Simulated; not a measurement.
Task: Po IV, configuration [Hg] 6p1 (the NIST ground configuration). Method: scalar-relativistic Kohn-Sham, TASK exchange with Perdew-Wang LDA correlation, spin-polarised, spherical densities, finite nucleus; open shells are filled with parallel spins first (spin-orbit coupling, left out, can overturn this in heavy ions); meta-GGA in the generalised Kohn-Sham scheme; Fermi nuclear charge, rms radius 5.5628 fm; computed with a radial shooting solver on a logarithmic mesh with Libxc functionals. Some entries of the table are withheld. Estimate them.

orbital,occ.,eigenvalue (eV),<1/r> (bohr^-1),<r^2> (bohr^2)
1s up,1,-93361.65,105.2,0.0003359
1s down,1,-93361.62,105.2,0.0003359
2s up,1,-16915.25,24.73,0.005081
2s down,1,-16915.25,24.73,0.005081
2p up,3,-14438.07,21.53,0.004364
2p down,3,-14438.05,21.53,0.004364
3s up,1,-4142.434,9.168,0.03263
3s down,1,-4142.421,9.168,0.03263
3p up,3,-3434.990,8.244,0.03400
3p down,3,-3434.973,8.244,0.03400
3d up,5,-2731.699,7.715,0.02820
3d down,5,-2731.683,7.715,0.02820
4s up,1,-994.1816,3.959,0.1550
4s down,1,-994.1537,3.959,0.1550
4p up,3,-761.2741,3.548,0.1779
4p down,3,-761.2426,3.548,0.1779
4d up,5,-496.8239,3.194,0.1982
4d down,5,-496.7871,3.194,0.1982
5s up,1,-206.8165,1.693,0.7394
5s down,1,-206.7363,1.692,0.7398
4f up,7,-205.8278,2.815,(1)
4f down,7,-205.7855,2.815,(2)
5p up,3,-139.6728,1.455,0.9609
5p down,3,-139.6258,1.455,0.9608
5d up,5,-63.8431,1.130,(3)
5d down,5,-63.6630,1.135,(4)
6s up,1,(5),0.6712,4.183
6s down,1,(6),0.6941,3.963
6p up,1,-30.4594,0.5551,5.950

Result: 
(1) 4f up <r^2> (bohr^2): 0.2191
(2) 4f down <r^2> (bohr^2): 0.2191
(3) 5d up <r^2> (bohr^2): 1.563
(4) 5d down <r^2> (bohr^2): 1.537
(5) 6s up eigenvalue (eV): -45.6308
(6) 6s down eigenvalue (eV): -43.9412

Timing: the calculation behind this took 0.33 s of wall time on one thread (processor not recorded).
